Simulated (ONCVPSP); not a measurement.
# How hard is this Pa ONCV potential?

Pa (Z = 91), optimised norm-conserving Vanderbilt (ONCV), made with ONCVPSP 4.0.1 (PBE, scalar-relativistic). Core [Xe] 4f14 5d10, reference 5f2 6s2 6p6 6d1 7s1.75 7p0.25. Waves: 6s+7s: rc 2.85 bohr, ncon 4, nbas 8, qcut 5 1/bohr, 2 projectors; 6p+7p: rc 3.35 bohr, ncon 5, nbas 9, qcut 4.6 1/bohr, 2 projectors; 6d: rc 4.00 bohr, ncon 3, nbas 7, qcut 3.5 1/bohr, 2 projectors, debl 1.4 Ha; 5f: rc 1.65 bohr, ncon 5, nbas 10, qcut 8.6 1/bohr, 1 projector. Local part: polynomial inside 1.15 bohr (lpopt 3, dvloc0 6 Ha). Core correction: Teter function, fcfact 3, rcfact 1.56.

**Question.** For each optimised wave give the share of its norm inside rc, the residual kinetic energy above qcut (Ha) and the cutoffs (Ha) for errors of 10, 1, 0.1 and 0.01 mHa per electron.

**Answer.**

| wave | norm inside rc | residual KE | 10 mHa | 1 mHa | 0.1 mHa | 0.01 mHa |
| --- | --- | --- | --- | --- | --- | --- |
| 6s | 0.989 | 5.0e-08 | 3.5 | 6.9 | 8.7 | 10.2 |
| 7s | 0.164 | 3.3e-07 | 2.5 | 7.0 | 9.1 | 10.6 |
| 6p | 0.977 | 1.8e-07 | 3.4 | 4.5 | 5.4 | 7.3 |
| 7p | 0.070 | 2.2e-07 | 2.3 | 3.5 | 4.7 | 7.6 |
| 6d | 0.746 | 5.6e-07 | 2.9 | 3.9 | 4.7 | 5.3 |
| d projector 2 | 0.247 | 3.1e-05 | 3.8 | 4.9 | 5.7 | 7.8 |
| 5f | 0.629 | 5.4e-04 | 29.6 | 35.4 | 99.6 | 152.7 |

The occupied waves need 35 Ha and 100 Ha for 1 and 0.1 mHa. Note: ghosts flagged at negative energy: s at -17.0 eV, d at -163.1 eV; GHOST(+) flagged for p at 48.9 eV. A true bound ghost makes a file unfit for plane-wave use. 1 of 4 tests not solved or not reliable.

Cost: the ONCVPSP run behind this took 8.4 s on one thread (processor not recorded).
